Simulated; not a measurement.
All-electron atom: Rf3+ in [Hg] 5f14 6p5.75 7s1 6d0.25 (fractional occupations, a model configuration). All-electron calculation, scalar-relativistic Kohn-Sham, TASK exchange with Perdew-Wang LDA correlation, spin-polarised, spherical densities, finite nucleus; open shells are filled with parallel spins first (spin-orbit coupling, left out, can overturn this in heavy ions); meta-GGA in the generalised Kohn-Sham scheme; Fermi nuclear charge, rms radius 5.95 fm (estimated from 0.836 A^(1/3) + 0.57 fm). Program: a radial shooting solver on a logarithmic mesh with Libxc functionals.

Unscreened Slater integrals over Kohn-Sham orbitals (hartree). They are taken over the spin-up orbitals.

\begin{tabular}{lr}
integral & value \\ \hline
F0(6d,6d) & 0.43267 \\
F2(6d,6d) & 0.23054 \\
F4(6d,6d) & 0.15391 \\
F0(6d,7s) & 0.37004 \\
G2(6d,7s) & 0.13637 \\
F0(6d,5f) & 0.53821 \\
F2(6d,5f) & 0.16474 \\
F4(6d,5f) & 0.084157 \\
G1(6d,5f) & 0.074316 \\
G3(6d,5f) & 0.060419 \\
G5(6d,5f) & 0.046873 \\
F0(6d,6p) & 0.49966 \\
F2(6d,6p) & 0.24053 \\
G1(6d,6p) & 0.26762 \\
G3(6d,6p) & 0.16747 \\
F0(7s,7s) & 0.33617 \\
F0(7s,5f) & 0.42515 \\
G3(7s,5f) & 0.024831 \\
F0(7s,6p) & 0.40285 \\
G1(7s,6p) & 0.050207 \\
F0(5f,5f) & 0.97764 \\
F2(5f,5f) & 0.48823 \\
F4(5f,5f) & 0.32072 \\
F6(5f,5f) & 0.23634 \\
F0(5f,6p) & 0.72747 \\
F2(5f,6p) & 0.30462 \\
G2(5f,6p) & 0.17635 \\
G4(5f,6p) & 0.13377 \\
F0(6p,6p) & 0.62826 \\
F2(6p,6p) & 0.34256 \\
\end{tabular}

Derived for the open shells (J is the average intra-shell exchange parameter used in DFT+U). 6p: J = F2/5 = 0.06851 hartree. 6d: Racah B = F2/49 - 5 F4/441 = 0.002960 hartree, C = 35 F4/441 = 0.01222 hartree, C/B = 4.13, F4/F2 = 0.668, J = (F2 + F4)/14 = 0.02746 hartree.

The run behind this took 0.47 s on one thread (processor not recorded).
